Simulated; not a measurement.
Values are calculated unless marked as measured or tabulated.
Species: neutral carbon. Configuration: [He] 2s2 2p2 (the NIST ground configuration).

Code: a radial shooting solver on a logarithmic mesh with Libxc functionals. Model: non-relativistic Kohn-Sham, B86b exchange with PBE correlation, spin-unpolarised, spherical densities, point nucleus.

Energy parts (eV):
total: -1028.274
kinetic: 1024.693
electron-nucleus: -2395.414
Hartree: 481.726
exchange-correlation: -139.278

Orbitals (lengths in bohr, moments of r in powers of bohr; r(max) is where P^2 peaks):
orbital,occ.,eigenvalue (eV),r(max),<r^2>
1s,2,-273.5470,0.1740,0.09931
2s,2,-13.7646,1.213,2.991
2p,2,-5.3117,1.201,4.234

The highest occupied level is 2p at -5.312 eV. The electron density at the nucleus is 128.5 e/bohr^3. Virial ratio -V/T = 2.00349. Summed over all electrons, <r^2> = 14.65 bohr^2, which gives a Langevin (diamagnetic) susceptibility term of -11.6 x 10^-6 cm^3/mol. The density falls to 0.001 e/bohr^3 at r = 3.68 bohr. For comparison, the ionisation energy in NIST's Atomic Spectra Database is 11.260 eV (measured). In exact Kohn-Sham theory the highest level is minus the ionisation energy, but local and semilocal functionals leave it too shallow, through self-interaction and a potential that decays too fast; potentials with the right tail come closer.

Beside tabulated values, note that spin-unpolarised runs miss the spin-polarisation part of the exchange energy of open shells.

Time and hardware: the calculation behind this took 0.04 s of wall time on one thread (processor not recorded).
